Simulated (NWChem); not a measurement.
System: BNH4OF2; SMILES of its parts N.FB(O)F

```xyz
9

B     -0.0523    -0.1971     0.0011
F      0.5489    -0.6994     1.1431
F      0.5243    -0.7048    -1.1513
O     -1.4657    -0.0922     0.0158
H     -1.8646    -0.9726     0.0173
N      0.3931     1.4312    -0.0071
H      0.0082     1.8914    -0.8321
H      1.4084     1.5279    -0.0170
H      0.0241     1.8953     0.8230
```
Atoms are numbered in this order, from 1.

Computed with NWChem. All runs use the structure optimised with B3LYP/6-31G* (spherical d). Ions are spin-unrestricted doublets at the neutral geometry; other ion states weren't tried.

```csv
level,"vertical ionisation energy, ΔSCF (eV)",−ε(HOMO) (eV),ΔSCF minus −ε(HOMO) (eV)
B3LYP/def2-SVPD,…,…,…
PBE/def2-SVPD,10.80,6.69,4.11
BHandHLYP/def2-SVPD,11.37,10.33,1.04
PBE0/def2-SVPD,11.27,8.52,2.75
```

Question: Fill in the missing entries.

Answer: 
- B3LYP/def2-SVPD, vertical ionisation energy, ΔSCF (eV): 11.30
- B3LYP/def2-SVPD, −ε(HOMO) (eV): 8.25
- B3LYP/def2-SVPD, ΔSCF minus −ε(HOMO) (eV): 3.05
